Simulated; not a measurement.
An input meant for [NbO2F2]- (NbO2F2⁻) (charge -1, singlet; scaled by 0.92).

```yaml
crystal:
  periodic: [false, false, false]
  atoms:
    - {symbol: Nb, position_ang: [0.030127, 0.000030, 0.021037]}
    - {symbol: O, position_ang: [0.060175, -0.015245, 1.644250]}
    - {symbol: O, position_ang: [1.564675, 0.007947, -0.509127]}
    - {symbol: F, position_ang: [-0.830757, 1.474297, -0.564516]}
    - {symbol: F, position_ang: [-0.824221, -1.467029, -0.591653]}
basis:
  gaussian: {orbitals: cc-pVTZ-PP}
total_charge: -1
hamiltonian: {xc: {name: RPBE}}
scf: {lower_state_search: off}
output: {forces: true}
```

```sh
$ dft run in.yaml --threads 4 --pin off --events-out ev --progress --plain --max-ram 3916MiB
```

Shortened log:

```
Functional definition: RPBE
Error: [file] the basis set cc-pVTZ-PP has no functions for O
```

Question: Something in this input is off. What?

Answer: The basis set is misnamed or doesn't suit the job. The input was rejected before any iteration.

Timing: the calculation behind this (5 atoms in its input) lasted 0.05 s of wall time on 4 threads of Arm Neoverse V1. The host was shared, so the time is rough. The program was a development build.
